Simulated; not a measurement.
`C[CH](N)[SbH2]` + `N[SiH](O)F` → `N[SiH](F)[O][SbH2]` + `CCN`  (ligand exchange at the Sb–C bond)

Program: an electronic-structure code. Geometries: PBE0-D4/def2-TZVP. ΔE: electronic, gas phase. CCSD(T)/CBS is the MP2 limit (def2-TZVPP, def2-QZVPP) plus CCSD(T) − MP2 in def2-TZVPP, frozen cores. This one scheme is used for every species. DFT in def2-TZVPP. B3LYP here is the variant with VWN-RPA as its local correlation; programs differ in this. Elements past krypton have def2 core potentials. For Sb outer-core shells are correlated without core-valence functions, which leaves a few kJ/mol of doubt a bond. One conformer a species, not always the lowest.

```csv
species,B3LYP-D4 energy (Eh)
`C[CH](N)[SbH2]`,-376.16515
`N[SiH](O)F`,-522.02624
`N[SiH](F)[O][SbH2]`,-762.96533
`CCN`,-135.24359
```

Problem. Work out ΔE.

Solution. ΔE = (-762.96533) + (-135.24359) − (-376.16515) − (-522.02624) = -0.01753 Eh = -46.0 kJ/mol. CCSD(T)/CBS gives -38.8 kJ/mol.

Largest T1 diagnostic among the species: 0.013.

In def2-TZVPP, CCSD(T) changes the Hartree–Fock value by +24.9 kJ/mol (the triples alone add +3.3 kJ/mol) and MP2 changes it by +30.8 kJ/mol.

Wall-clock times of runs on species here: CCSD(T)/def2-TZVPP single point (4 runs), 3.2 s to 5.7 min each. They ran on 2 to 4 threads of AMD EPYC 7R13 or Arm Neoverse V1 (where recorded), plus one NVIDIA H100 GPU for one of the runs. Some shared hosts and GPUs; development build.
